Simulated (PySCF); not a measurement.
A homologous series of growing length: n-germane mercapto/mercapto. Gas-phase values, no solvent. One relaxed conformer stands for each flexible species; it need not be the lowest. Strings in code marks are SMILES.

Level of theory: PySCF 2.14.0 with PBE-D3(BJ)/def2-TZVP // B3LYP-D3(BJ)/def2-SVP. Excitations are Tamm–Dancoff values on a coarser integration grid. The basis has no diffuse functions, so Rydberg states are missing or too high.

```csv
n,species,brightest of the four lowest singlets (TDA) (eV)
2,`[SH][GeH2][GeH2][SH]`,4.46
3,`[SH][GeH2][GeH2][GeH2][SH]`,4.13
4,`[GeH2]([GeH2][GeH2][SH])[GeH2][SH]`,4.10
5,`[GeH2]([GeH2][GeH2][GeH2][SH])[GeH2][SH]`,4.08
6,`[SH][GeH2][GeH2][GeH2][GeH2][GeH2][GeH2][SH]`,3.87
```

Question: Fit the brightest of the four lowest singlets (TDA) to a + b/n by least squares and give the limit of the infinite chain.

Answer: a = 3.69 eV and b = 1.51 eV, with a largest residual of 0.09 eV. The limit a is a rough one: the chains are short, their conformers may differ in kind, and the brightest state is the second singlet at n = 5 but the lowest one at the other lengths. Real series also tend to level off faster than 1/n at large n.
